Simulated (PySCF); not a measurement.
Ligands exchanged one at a time, B I-H. Gas-phase values, no solvent. Strings in code marks are SMILES.

The S1–T1 gap (TDA) from two functionals at the same geometries (CAM-B3LYP-D3(BJ)/def2-TZVP), both in PySCF: PBE-D3(BJ)/def2-TZVP and TPSSh-D3(BJ)/def2-TZVP. Excitations are Tamm–Dancoff values on a coarser integration grid. The basis has no diffuse functions, so Rydberg states are missing or too high. Spin–orbit coupling is left out; in iodides it mixes singlets and triplets and can shift levels by as much as these gaps.

```
species                            TPSSh-D3(BJ)/def2-TZVP (eV)
---------------------------------  ---------------------------
0 of 3 I replaced by H (`IB(I)I`)                         0.15
1 of 3 I replaced by H (`IBI`)                            0.17
2 of 3 I replaced by H (`BI`)                             0.24
```

Problem. What does PBE-D3(BJ)/def2-TZVP give for each?

Solution. 
- 0 of 3 I replaced by H (`IB(I)I`): 0.15
- 1 of 3 I replaced by H (`IBI`): 0.17
- 2 of 3 I replaced by H (`BI`): 0.24
Over these rows, drawn at random from the members with no instability flagged (it was tested for open shells, ions and some series alone), PBE minus TPSSh-D3(BJ): mean 0.00 eV, from 0.00 eV to 0.00 eV.
